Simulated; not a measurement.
Task: All-electron atom: neutral moscovium in [Rn] 5f13 6d9 7s1 7p6 (a chosen configuration; the ground configuration is not known). All-electron calculation, Dirac Kohn-Sham, PBE, spin-unpolarised, spherical densities, finite nucleus; open shells are shared between the two j in proportion to 2j + 1; Fermi nuclear charge, rms radius 6.1 fm (estimated from 0.836 A^(1/3) + 0.57 fm). Program: a radial shooting solver on a logarithmic mesh with Libxc functionals. Some entries of the table are withheld. Estimate them.

orbital     occ.  eigenvalue (hartree)  r(max) (bohr)  <1/r> (bohr^-1)
1s1/2          2             -7567.172       0.004892            199.5
2s1/2          2             -1558.922        0.03282            54.06
2p1/2          2             -1524.290            (1)            55.28
2p3/2          4             -1059.484            (2)            29.69
3s1/2          2             -421.0629        0.09505            18.75
3p1/2          2             -403.0121        0.08599            18.94
3p3/2          4             -290.1049         0.1103            12.14
3d3/2          4             -260.7806        0.08315            12.04
3d5/2          6             -242.1927        0.08898            11.10
4s1/2          2             -122.5800         0.2108            7.932
4p1/2          2             -113.4835         0.2047            7.900
4p3/2          4             -81.02093         0.2488            5.598
4d3/2          4             -66.67003         0.2348            5.430
4d5/2          6             -61.59081         0.2459            5.091
4f5/2          6             -42.80444         0.2002              (3)
4f7/2          8             -41.29634         0.2048              (4)
5s1/2          2             -33.30455         0.4186            3.668
5p1/2          2             -29.13905         0.4209            3.581
5p3/2          4             -19.63830         0.5026            2.692
5d3/2          4             -13.50995         0.5168            2.496
5d5/2          6             -12.18503         0.5390            2.356
6s1/2          2              -6.96400            (5)            1.672
6p1/2          2              -5.37472         0.8498            1.570
5f5/2    5.57143              -4.87254            (6)            2.017
5f7/2    7.42857              -4.57400            (7)            1.966
6p3/2          4              -3.17252          1.032            1.193
6d3/2        3.6              -1.25097          1.185           0.9701
6d5/2        5.4              -1.04228          1.248           0.9072
7s1/2          1              -0.86837          1.744           0.6773
7p1/2          2              -0.46608          1.956           0.5754
7p3/2          4              -0.19747          2.581           0.4075

Result: 
(1) 2p1/2 r(max) (bohr): 0.02088
(2) 2p3/2 r(max) (bohr): 0.03349
(3) 4f5/2 <1/r> (bohr^-1): 4.882
(4) 4f7/2 <1/r> (bohr^-1): 4.756
(5) 6s1/2 r(max) (bohr): 0.8163
(6) 5f5/2 r(max) (bohr): 0.5702
(7) 5f7/2 r(max) (bohr): 0.5817

The calculation behind this took 0.23 s (wall time) on one thread (processor not recorded).
